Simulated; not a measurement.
`C=C[SiH2]CN` + `F[SiH2]I` → `NC[SiH2]F` + `C=C[SiH2]I`  (redistribution)

Computed with an electronic-structure code on PBE0-D4/def2-TZVP structures; ΔE is electronic, products minus reactants. CCSD(T)/CBS is the MP2 limit (def2-TZVPP, def2-QZVPP) plus CCSD(T) − MP2 in def2-TZVPP, frozen cores. DFT in def2-TZVPP. HSE06 is defined as in plane-wave codes. def2 core potentials past Kr. For I outer-core shells are correlated without core-valence functions, which leaves a few kJ/mol of doubt a bond. One conformer a species, not always the lowest.

(1) Is it downhill or uphill in electronic energy at CCSD(T)/CBS, and by how much? (An estimate is asked.)

(2) What do these levels give: LDA (SPW92), r2SCAN0, HSE06, CAM-B3LYP, RPA@PBE/def2-TZVPP, MP2/def2-QZVPP? (An estimate is asked.)

(3) What do rigid-rotor, harmonic-oscillator terms from PBE0-D4/def2-TZVP frequencies (298.15 K, 1 bar) make of the CCSD(T)/CBS value? (An estimate is asked.)

Largest T1 diagnostic among the species: 0.011.

## Answers

(1) The calculation gave: Downhill: ΔE = -3.7 kcal/mol.

(2) The calculation gave: LDA (SPW92) -2.6, r2SCAN0 -3.5, HSE06 -3.3, CAM-B3LYP -3.7, RPA@PBE/def2-TZVPP -3.4, MP2/def2-QZVPP -4.0 kcal/mol.

(3) The program gave: ΔZPE = +0.1 kcal/mol, ΔH = -3.6 kcal/mol, ΔS = -1 J/(mol·K), ΔG = -3.5 kcal/mol.

In def2-TZVPP, CCSD(T) changes the Hartree–Fock value by +1.4 kcal/mol (the triples alone add +0.3 kcal/mol) and MP2 changes it by +0.9 kcal/mol. From BLYP to BHLYP (50 % exact exchange), in def2-TZVPP and without D4, ΔE moves by −1.3 kcal/mol. Leaving LDA and LC-ωPBE aside and taking each functional with its dispersion term where it has one, the values, not all of them listed here, spread over 2.0 kcal/mol, from BHLYP-D4 to revPBE-D4.

Wall times of runs on species here (5 to 14 atoms): revPBE-D4/def2-TZVPP single point (4 runs), 1 to 4 s each; PBE0-D4/def2-TZVPP single point (4 runs), 1.4 to 5.5 s each; LC-wPBE/def2-TZVPP single point (3 runs), 2.3 to 5.5 s each; MP2/def2-QZVPP single point (4 runs), 5.5 to 72 s each; PBE0-D4/def2-TZVP relaxation (4 runs), 9.5 to 72 s each; PBE0-D4/def2-TZVP vibrational analysis (4 runs), 22 s to 6.5 min each. They ran on 2 to 4 threads of Arm Neoverse V1 (where recorded). Some hosts were shared with other jobs. The program was a development build.
